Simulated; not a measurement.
Values are calculated unless marked as measured or tabulated.
Code: a radial shooting solver on a logarithmic mesh with Libxc functionals. Model: Dirac Kohn-Sham, PBE, spin-unpolarised, spherical densities, finite nucleus; open shells are shared between the two j in proportion to 2j + 1; Fermi nuclear charge, rms radius of each element as measured or else 0.836 A^(1/3) + 0.57 fm. Each species is in its NIST ground configuration. Rank Pb, Bi, Ac, Tl, Fr, Th, Rn, U, Po, At, Pa, Ra by mean radius of the outermost orbital (bohr), largest first.

Answer. Fr 5.52, Ra 4.75, Ac 4.35, Pa 4.14, Th 4.07, U 4.07, Tl 4.05, Pb 3.54, Bi 3.20, Po 2.95, At 2.76, Rn 2.60.

Time and hardware: 24 timed runs behind this took 0.19 to 0.26 s of wall time each (median 0.21 s), on one thread (processor not recorded).
